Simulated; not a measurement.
Problem. Np3+, configuration [Rn] 5f3 6f1 (not the ground configuration). Calculated with a radial shooting solver on a logarithmic mesh with Libxc functionals: scalar-relativistic Kohn-Sham, BLYP, spin-polarised, spherical densities, point nucleus; open shells are filled with parallel spins first (spin-orbit coupling, left out, can overturn this in heavy ions). Some entries of the table are withheld. Estimate them.

| orbital | occ. | eigenvalue (eV) | <1/r> (bohr^-1) | r(max) (bohr) |
|---|---|---|---|---|
| 1s down | 1 | -119272.3 | 125.5 | 0.007952 |
| 1s up | 1 | -119272.3 | 125.5 | 0.007952 |
| 2s up | 1 | -22420.54 | 29.57 | 0.04745 |
| 2s down | 1 | -22420.53 | 29.57 | 0.04745 |
| 2p up | 3 | -18546.48 | 24.49 | 0.04071 |
| 2p down | 3 | -18546.47 | 24.49 | 0.04071 |
| 3s up | 1 | -5706.184 | 10.88 | 0.1344 |
| 3s down | 1 | -5705.860 | 10.88 | 0.1344 |
| 3p up | 3 | -4634.428 | 9.458 | 0.1376 |
| 3p down | 3 | -4634.090 | 9.458 | 0.1376 |
| 3d up | 5 | -3723.907 | 8.764 | 0.1125 |
| 3d down | 5 | -3723.644 | 8.765 | 0.1125 |
| 4s up | 1 | -1488.479 | 4.751 | 0.2992 |
| 4s down | 1 | -1488.263 | 4.750 | 0.2992 |
| 4p up | 3 | -1138.757 | 4.163 | 0.3205 |
| 4p down | 3 | -1138.576 | 4.163 | 0.3205 |
| 4d up | 5 | -793.4202 | 3.760 | 0.3234 |
| 4d down | 5 | -793.2229 | 3.760 | 0.3234 |
| 4f up | 7 | -429.3673 | 3.418 | 0.2803 |
| 4f down | 7 | -429.0527 | 3.419 | 0.2804 |
| 5s up | 1 | -358.8102 | 2.149 | 0.6202 |
| 5s down | 1 | -357.7284 | 2.153 | 0.6197 |
| 5p up | 3 | -250.1235 | 1.850 | 0.6900 |
| 5p down | 3 | -248.6930 | 1.855 | 0.6892 |
| 5d up | 5 | -137.3027 | 1.540 | 0.7785 |
| 5d down | 5 | -135.5384 | 1.544 | 0.7769 |
| 6s up | 1 | -80.9061 | 0.9391 | 1.305 |
| 6s down | 1 | -79.1725 | 0.9338 | 1.307 |
| 6p up | 3 | -53.3595 | (1) | 1.543 |
| 6p down | 3 | -52.0232 | (2) | 1.550 |
| 5f up | 3 | (3) | (4) | 1.003 |
| 5f down | 0 | (5) | (6) | 1.002 |
| 6f up | 1 | -11.5316 | 0.2777 | 4.078 |

Solution. 
(1) 6p up <1/r> (bohr^-1): 0.7630
(2) 6p down <1/r> (bohr^-1): 0.7553
(3) 5f up eigenvalue (eV): -35.4015
(4) 5f up <1/r> (bohr^-1): 1.026
(5) 5f down eigenvalue (eV): -33.5942
(6) 5f down <1/r> (bohr^-1): 1.018

Timing: the run behind this needed 0.4 s on one thread (processor not recorded).
